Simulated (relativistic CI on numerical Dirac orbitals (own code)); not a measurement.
## Hyperfine structure of Th⁶⁹⁺, mass number 229

Calculated at this level of theory: Dirac-Coulomb-Breit CI, separate exchange-only KLI orbitals for each configuration, a model potential for QED, unscaled Slater integrals (own radial code, finite nucleus).

Configurations in the expansion (outside the closed core [Ne]): 3s2 3p6 3d3, 3s2 3p5 3d4, 3s 3p6 3d4, 3s2 3p6 3d2 4s, 3s2 3p6 3d2 4p, 3s2 3p6 3d2 4d, 3s2 3p5 3d3 4s, 3s2 3p6 3d2 4f, 3s2 3p5 3d3 4p, 3s 3p6 3d3 4s, 3s2 3p6 3d 4s 4p, 3p6 3d5, 3p5 3d6, 3p5 3d5 4s, 3s2 3p6 3d 4s2, 3s2 3p6 4s2 4p, 3s2 3p6 4s2 4d, 3p6 3d4 4s, 3p5 3d4 4s2. Double excitations out of closed p, d and f shells are left out; levels of such configurations are missing from the list, as are those of other unlisted configurations, and high levels can miss mixing partners. These lack a partner that the ground configuration has and come out too high: 3s2 3p5 3d3 4p.

Nuclear spin I = 5/2, μ = 0.46 μN, Q = 3.11 b (tables of Stone and Pyykkö). The electronic factors are computed for point nuclear moments, without core polarisation or the Bohr-Weisskopf and QED corrections.

```
              Level   E (eV)  A (MHz)  B (MHz)
 3s2 3p6 3d3 4F_5/2  174.091    23370  -253000
 3s2 3p6 3d3 2G_7/2  187.125    25870   213000
 3s2 3p6 3d3 4P_1/2  189.216   -16840         
 3s2 3p6 3d3 2D_5/2  222.123    16490   809000
 3s2 3p6 3d3 4F_7/2  359.018    18470   -94600
3s2 3p6 3d3 2H_11/2  376.464    22490   923000
 3s2 3p6 3d3 2P_1/2  376.977    -8467
```

Levels with J = 0, under 50 % of one LS term, or S terms without an open s electron are left out. Small factors come from cancelling terms and can be off by tens of per cent or more.

At this charge energies of transitions that change n are usually good to better than 1 %, and those within a shell (Δn = 0) to a few per cent.

(1) Give the hyperfine levels of 3s2 3p6 3d3 4F_5/2 relative to its centre of gravity.

## Answers

(1) With K = F(F + 1) − I(I + 1) − J(J + 1), E = AK/2 + B[¾K(K + 1) − I(I + 1)J(J + 1)]/[2I(2I − 1)J(2J − 1)]: F = 0: -381800, F = 1: -297600, F = 2: -152100, F = 3: 9150, F = 4: 117800, F = 5: 82790 MHz.

LS names give the leading component of a level, which can be under half, so a name can repeat, a term be missing and a line seem to break the LS rules.

The calculation behind this needed 2 s on one thread of AMD EPYC 7R43 (Zen 3). The host was shared with other jobs.
